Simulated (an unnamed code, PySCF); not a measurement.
C2H4FNOSi, SMILES O([Si@H](F)C)C#N. Atoms are numbered in the order given.

```xyz
10

C     -2.2453     0.2600     0.5300
Si    -0.4885    -0.2762     0.5807
F     -0.3288    -1.8027     0.0820
O      0.3105     0.6937    -0.5747
C      1.5709     0.8378    -0.7424
N      2.7081     0.9961    -0.9153
H     -2.8589    -0.3570     1.2035
H     -2.6416     0.1607    -0.4919
H     -2.3369     1.3121     0.8392
H      0.2407    -0.1347     1.8598
```

Coordinates come from a PBE0-D3(BJ)/def2-SVP optimisation. The structure was generated by enumeration; whether it is a known compound was not checked. Other conformers were not sampled.

Vertical ionisation energy (IE) and electron affinity (EA) in eV. Rows of orbital energies are one-electron estimates. Where ΔSCF, EOM or ADC give a negative EA the extra electron is unbound and the value depends on the basis.

```csv
level,IE,EA
"−ε(HOMO), −ε(LUMO), r2SCAN/def2-TZVP (PySCF)",7.64,0.46
"−ε(HOMO), −ε(LUMO), PBE/def2-TZVP (PySCF)",7.34,0.87
"ΔSCF, PBE0/def2-SVPD (unnamed code), final states of multiplicity 2 and 2",11.35,-1.20
"ΔSCF, PBE/def2-SVPD (unnamed code), final states of multiplicity 2 and 2",10.92,-1.02
```

What vertical singlet–triplet gap does ΔSCF give with PBE0/def2-SVPD (unnamed code) and with PBE/def2-SVPD (unnamed code)? (The exact figures need the calculation; the answer reports its results.)

6.78 and 6.75 eV (triplet above singlet where positive).
